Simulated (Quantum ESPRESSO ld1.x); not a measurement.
Species: Th. Configuration: [Rn] 6d2 7s2 (the NIST ground configuration). Calculated with ld1.x of Quantum ESPRESSO 7.5: scalar-relativistic Kohn-Sham, revPBE, spin-unpolarised, spherical densities, point nucleus.

Radial electron density D(r) = 4 pi r^2 rho(r):

r (bohr),D(r) (e/bohr)
0.0005576,8.951
0.0007803,14.25
0.001083,22.09
0.001516,33.84
0.002121,50.21
0.002945,70.71
0.00412,94.54
0.005766,116.3
0.008004,128.3
0.0112,125.9
0.01567,115.2
0.02193,118.9
0.03045,149.5
0.0426,175.6
0.05962,155.2
0.08276,140.2
0.1158,167.3
0.1621,135.1
0.225,101.6
0.3148,119.0
0.4405,69.90
0.6115,38.84
0.8557,28.45
1.197,13.24
1.662,7.888
2.326,3.840
3.255,1.653
4.519,0.7591
6.323,0.1785
8.848,0.01690
12.28,0.0005022

D(r) has 4 maxima, at r = 0.00895, 0.0436, 0.122, 0.302 bohr, and minima at 0.0178, 0.0770, 0.216 bohr, inside which lie 1.84, 10.84, 30.09 electrons.

Cost: the run behind this took 0.98 s of wall time on one thread (processor not recorded).
